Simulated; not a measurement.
```yaml
crystal:
  periodic: [false, false, false]
  atoms:
    - {symbol: Ag, position_ang: [-0.035352, 0.164069, -0.804523]}
    - {symbol: C, position_ang: [-0.022877, -0.049508, 1.169796]}
    - {symbol: O, position_ang: [0.067564, 0.046047, 2.320684]}
    - {symbol: F, position_ang: [0.059434, 0.082715, -2.614196]}
basis:
  gaussian: {orbitals: def2-TZVPP}
magnetization: {spin_polarized: true, initial_magnetization: 2}
hamiltonian: {xc: {name: PBE0}, dispersion: d4}
scf: {omitted_lower_state_checks: [starts]}
output: {forces: true}
```

```sh
$ dft run in.yaml --threads 4 --pin off --events-out ev --progress --plain --max-ram 3916MiB
```

Shortened log:

```
Functional definition: PBE0
873 factors; their error is unknown
mean field evaluation 1: about -9787.7962 eV, gradient 3.8e1 eV
mean field evaluation 2: about -9754.3630 eV, gradient 9.0e1 eV
mean field evaluation 4: about -9792.6946 eV, gradient 6.9e0 eV
mean field evaluation 8: about -9792.8841 eV, gradient 3.2e-1 eV
mean field evaluation 16: about -9792.9327 eV, gradient 2.6e-2 eV
mean field evaluation 32: about -9792.9331 eV, gradient 3.5e-4 eV
mean field -9792.93309687 eV, -359.8836534215 hartree, gradient 1.7e-6 eV, S^2 2.004501; 0 other end points of the search recorded, 0 dependent functions left out
reference -9792.93313503 eV, -359.8836548239 hartree; 22, 20 occupied and 127, 129 virtual orbitals, 873 factors
Total energy: -9792.99235987 eV, -359.8858312966 hartree
Atom 0 at    -0.035352     0.164069    -0.804523 Å, force     0.113673     0.481458     2.285450 eV/Å
Atom 1 at    -0.022877    -0.049508     1.169796 Å, force    -0.179081    -0.874342    -0.452674 eV/Å
Atom 2 at     0.067564     0.046047     2.320684 Å, force     0.060177     0.539660     0.541401 eV/Å
Atom 3 at     0.059434     0.082715    -2.614196 Å, force     0.005232    -0.146775    -2.374177 eV/Å
Dipole moment:    -0.061672    -0.073455    -0.073898 e Å
Checks for a lower state left out: starts
```

It took 8.5 s on 4 threads of Arm Neoverse V1 on a shared host.

In the def2 sets Ag takes a core potential; there is no spin–orbit coupling.
